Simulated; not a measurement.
Species: the scandium ion Sc2+. Configuration: [Ar] 3d1.

Method: Dirac Kohn-Sham, PBE, spin-unpolarised, spherical densities, finite nucleus; open shells are shared between the two j in proportion to 2j + 1; Fermi nuclear charge, rms radius 3.5459 fm; computed with a radial shooting solver on a logarithmic mesh with Libxc functionals.

Energy parts (Ry):
part                       energy
total                 -1526.67714
kinetic                1540.14079
electron-nucleus      -3607.24207
Hartree                 617.57029
exchange-correlation    -77.14615

Orbitals (lengths in bohr, moments of r in powers of bohr):
orbital  occ.  eigenvalue (Ry)      <r>
1s1/2       2        -324.2987  0.07304
2s1/2       2        -35.99208   0.3433
2p1/2       2        -29.89567   0.3058
2p3/2       4        -29.55439   0.3085
3s1/2       2         -5.17382    1.073
3p1/2       2         -3.62259    1.158
3p3/2       4         -3.58494    1.165
3d3/2     0.4         -1.31812    1.571
3d5/2     0.6         -1.31547    1.574

The highest occupied level is 3d5/2 at -17.898 eV. For comparison, the ionisation energy in NIST's Atomic Spectra Database is 24.757 eV (measured). In exact Kohn-Sham theory the highest level is minus the ionisation energy, but local and semilocal functionals leave it too shallow, through self-interaction and a potential that decays too fast; potentials with the right tail come closer. Summed over all electrons, <r^2> = 16.34 bohr^2, which gives a Langevin (diamagnetic) susceptibility term of -12.9 x 10^-6 cm^3/mol.

Beside tabulated values, note that spin-unpolarised runs miss the spin-polarisation part of the exchange energy of open shells.

Run time: the calculation behind this took 0.11 s of wall time on one thread (processor not recorded).
